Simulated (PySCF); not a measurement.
PySCF input:

```python
from pyscf import gto, scf, dft

mol = gto.M(
    atom='''
    Tl   -0.00000000   -0.00000000   -1.13760339
    I     0.00000000    0.00000000    1.73860141
    ''',
    basis='def2-tzvpd',
    ecp='def2-tzvp',
    charge=0,
    spin=2,
    symmetry='C2v',
    verbose=4,
)

mf = dft.UKS(mol, xc='m062x').density_fit(auxbasis='def2-universal-jkfit')
mf.grids.level = 4
mf.conv_tol = 1e-9
mf.max_cycle = 100
mf.max_memory = 1500
mf.kernel()
if not mf.converged:
    mf = mf.newton()
    mf.kernel(mf.make_rdm1())
mf.analyze()
```

Task: Predict the final energy.

Result: -469.99536 Eh (M06-2X/def2-TZVPD).
